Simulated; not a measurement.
`[F][GeH2][SiH3]` and `C[SiH2][GeH2][F]` differ in one atom or group.

PBE0-D4/def2-TZVP geometries, multiplicity 1. Each molecule was computed in one conformer, which needn't be the lowest.

Scalar relativity is left out up to krypton.

```csv
property,`[F][GeH2][SiH3]`
LUMO energy (B3LYP/def2-TZVPP) / eV,-0.84
HOMO energy (PBE/def2-TZVPP) / eV,-7.23
HOMO–LUMO gap (PBE/def2-TZVPP) / eV,5.74
size of the dipole moment (PBE/def2-TZVPP) / D,2.05
HOMO energy (ωB97M-V/def2-TZVPP) / eV,-10.51
HOMO energy (PBE0/def2-TZVPP) / eV,-8.45
```

Question: What does the change do to each property? (Best estimate.)

Answer: the program gave:
```tsv
property	`C[SiH2][GeH2][F]`	shift
LUMO energy (B3LYP/def2-TZVPP) / eV	-0.74	0.10
HOMO energy (PBE/def2-TZVPP) / eV	-6.90	0.33
HOMO–LUMO gap (PBE/def2-TZVPP) / eV	5.54	-0.20
size of the dipole moment (PBE/def2-TZVPP) / D	2.14	0.09
HOMO energy (ωB97M-V/def2-TZVPP) / eV	-10.17	0.34
HOMO energy (PBE0/def2-TZVPP) / eV	-8.11	0.34
```

With PBE0 the HOMO rises by 0.34 eV and the LUMO rises by 0.11 eV, so the gap narrows by about 0.23 eV. PBE moves the HOMO by 0.33 eV and ωB97M-V by 0.34 eV. The zero-point energy changes by 76.9 kJ/mol with +9 modes. Dipoles are sizes alone; their direction can turn.

B3LYP here is the variant with VWN-RPA as its local correlation; programs differ in this.

Positive LUMOs are unbound, so they and the gaps depend on the basis.

Wall-clock times of runs on species here (8 to 11 atoms): PBE0-D4/def2-TZVPP single point (2 runs), 2.6 to 2.8 s each; B97M-V/def2-TZVPP single point (2 runs), 7 to 10 s each; PBE0-D4/def2-TZVP relaxation (2 runs), 20 to 41 s each; PBE0-D4/def2-TZVP vibrational analysis (2 runs), 82 s to 2.4 min each. They ran on 2 to 4 threads of AMD EPYC 7R13 or Arm Neoverse V2 (where recorded). Some hosts were shared, and the program was a development build.
